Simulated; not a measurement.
Results at the PBE0-D4/def2-TZVP geometry: size of the dipole moment (B3LYP/def2-TZVPP) 2.50 D; ideal-gas entropy at 298 K and 1 bar (rigid rotor, harmonic PBE0-D4/def2-TZVP) 348 J/(mol·K); size of the dipole moment (PBE/def2-TZVPP) 2.37 D.

Each molecule was computed in one conformer, which needn't be the lowest.

(1) Which molecule gave them?
A. `CB[O]`•
B. `CO[Si](F)F`•
C. `F[C](F)Cl`•
D. `C[SiH][SeH]`•

## Answers

(1) B. The others give `CB[O]`•: 2.07, 277, 2.23; `F[C](F)Cl`•: 0.40, 286, 0.27; `C[SiH][SeH]`•: 1.54, 327, 1.52.

B3LYP here is the variant with VWN-RPA as its local correlation; programs differ in this.

Wall-clock times of runs on species here: PBE0-D4/def2-TZVP vibrational analysis (4 runs), 29 to 75 s each. They ran on 2 to 4 threads of AMD EPYC 7B13 or Arm Neoverse V2 (where recorded). Some shared hosts; development build.
